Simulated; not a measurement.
Values are calculated unless marked as measured or tabulated.
Ionisation ladder of thorium, from Th66+ to Th87+. Each ion is in the ground configuration listed by NIST, and IE = E(next ion) - E(this ion). Code: a radial shooting solver on a logarithmic mesh with Libxc functionals. Model: scalar-relativistic Kohn-Sham, PBE, spin-unpolarised, spherical densities, point nucleus.

\begin{tabular}{lrrrrrrrrr}
species & configuration & E (hartree) & IE, Delta-SCF (eV) & -e(HOMO) (eV) & HOMO & <r> HOMO (bohr) & IE, NIST (eV) & kind & error (eV) \\ \hline
Th66+ & [Ar] 3d6 & -22030.0792 & 7729.8 & 7647.7 & 3d & 0.134 & 7650 & theory & +79.8 \\
Th67+ & [Ar] 3d5 & -21746.0133 & 7904.0 & 7821.2 & 3d & 0.133 & 7810 & theory & +94.0 \\
Th68+ & [Ar] 3d4 & -21455.5478 & 8079.5 & 7996.0 & 3d & 0.132 & 8180 & theory & -100.5 \\
Th69+ & [Ar] 3d3 & -21158.6326 & 8256.3 & 8172.2 & 3d & 0.132 & 8350 & theory & -93.7 \\
Th70+ & [Ar] 3d2 & -20855.2191 & 8434.4 & 8349.6 & 3d & 0.131 & 8550 & theory & -115.6 \\
Th71+ & [Ar] 3d1 & -20545.2603 & 8613.7 & 8528.3 & 3d & 0.130 & 8720 & theory & -106.3 \\
Th72+ & [Ar] & -20228.7114 & 9472.9 & 9399.2 & 3p & 0.145 & 9220 & theory & +252.9 \\
Th73+ & [Ne] 3s2 3p5 & -19880.5896 & 9634.1 & 9559.9 & 3p & 0.145 & 9370 & theory & +264.1 \\
Th74+ & [Ne] 3s2 3p4 & -19526.5438 & 9795.7 & 9721.0 & 3p & 0.144 & 9540 & theory & +255.7 \\
Th75+ & [Ne] 3s2 3p3 & -19166.5602 & 9957.4 & 9882.3 & 3p & 0.144 & 9690 & theory & +267.4 \\
Th76+ & [Ne] 3s2 3p2 & -18800.6314 & 10119.2 & 10043.8 & 3p & 0.143 & 10790 & theory & -670.8 \\
Th77+ & [Ne] 3s2 3p1 & -18428.7592 & 10280.5 & 10205.0 & 3p & 0.142 & 10970 & theory & -689.5 \\
Th78+ & [Ne] 3s2 & -18050.9586 & 11396.4 & 11320.8 & 3s & 0.141 & 11340 & theory & +56.4 \\
Th79+ & [Ne] 3s1 & -17632.1493 & 11556.8 & 11480.2 & 3s & 0.141 & 11510 & theory & +46.8 \\
Th80+ & [Ne] & -17207.4438 & 25020 & 24815 & 2p & 0.0539 & 24060 & theory & +960.2 \\
Th81+ & [He] 2s2 2p5 & -16287.9681 & 25460 & 25253 & 2p & 0.0536 & 24480 & theory & +980.0 \\
Th82+ & [He] 2s2 2p4 & -15352.3296 & 25902 & 25693 & 2p & 0.0533 & 24940 & theory & +961.5 \\
Th83+ & [He] 2s2 2p3 & -14400.4664 & 26344 & 26134 & 2p & 0.0530 & 25360 & theory & +984.2 \\
Th84+ & [He] 2s2 2p2 & -13432.3363 & 26787 & 26577 & 2p & 0.0528 & 29410 & theory & -2622.8 \\
Th85+ & [He] 2s2 2p1 & -12447.9261 & 27229 & 27018 & 2p & 0.0525 & 29970 & theory & -2740.7 \\
Th86+ & [He] 2s2 & -11447.2676 & 30827 & 30637 & 2s & 0.0571 & 30680 & theory & +147.4 \\
Th87+ & [He] 2s1 & -10314.3806 & 31217 & 31029 & 2s & 0.0569 & 31123 & theory & +93.8 \\
\end{tabular}

Reference values: NIST Atomic Spectra Database (exp. = measured, semi-emp. = semi-empirical, theory = theoretical value adopted there). Errors are taken from the NIST values before rounding. The ionisation energy per charge of the ion left behind rises most, in proportion, at Th80+ ([Ne]), from 144.46 to 308.89 eV. Spin polarisation and multiplet splitting are left out, so open shells lie too high by an amount that depends on their filling. Spin-orbit splitting is averaged out at the scalar-relativistic level. Nuclear size, the Breit interaction and QED, all absent here, shift the 1s and 2s values of heavy ions.

Beside tabulated values, note that spin-unpolarised runs miss the spin-polarisation part of the exchange energy of open shells, and scalar-relativistic runs lack spin-orbit coupling.

Timing: 23 timed runs behind this took 0.03 to 0.09 s of wall time each (median 0.07 s), on one thread (processor not recorded).
